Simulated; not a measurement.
Dispersion coefficients C6 (hartree bohr^6) between ground-configuration atoms and ions, from the Casimir-Polder integral (3/pi) of alpha_A(iw) alpha_B(iw). Method: scalar-relativistic Kohn-Sham, PBE, spin-polarised, spherical densities, finite nucleus; open shells are filled with parallel spins first (spin-orbit coupling, left out, can overturn this in heavy ions); Fermi nuclear charge, rms radius of each element as measured or else 0.836 A^(1/3) + 0.57 fm; computed with a radial shooting solver on a logarithmic mesh with Libxc functionals. Response by self-consistent Sternheimer equations with the Hartree and adiabatic LDA kernel, the relativistic mass of each level held fixed and spin-orbit coupling left out. For heavy and open-shell atoms this level of theory can miss by tens of per cent.

\begin{tabular}{lrrrrrr}
C6 & Ra & As+ & Sm & Ca+ & Pt+ & Co \\ \hline
Ra & 4497 &  &  &  &  &  \\
As+ & 557.8 & 101.0 &  &  &  &  \\
Sm & 3677 & 457.0 & 3008 &  &  &  \\
Ca+ & 1493 & 191.7 & 1222 & 497.6 &  &  \\
Pt+ & 570.8 & 109.4 & 467.2 & 197.1 & 122.5 &  \\
Co & 1335 & 196.4 & 1095 & 451.1 & 204.5 & 430.7 \\
\end{tabular}

Static polarisabilities (bohr^3): Ra ([Rn] 7s2) 231.7, As+ ([Ar] 3d10 4s2 4p2) 16.65, Sm ([Xe] 4f6 6s2) 185.5, Ca+ ([Ar] 4s1) 71.27, Pt+ ([Xe] 4f14 5d9) 16.32, Co ([Ar] 3d7 4s2) 51.49. The combination rule 2 Ca Cb / ((alpha_b/alpha_a) Ca + (alpha_a/alpha_b) Cb) gives 1086 for Co-Sm, against 1095 from the integral.

Run times: 6 timed runs behind this took 0.5 to 2.1 s of wall time each (median 1.1 s), on one thread (processor not recorded).
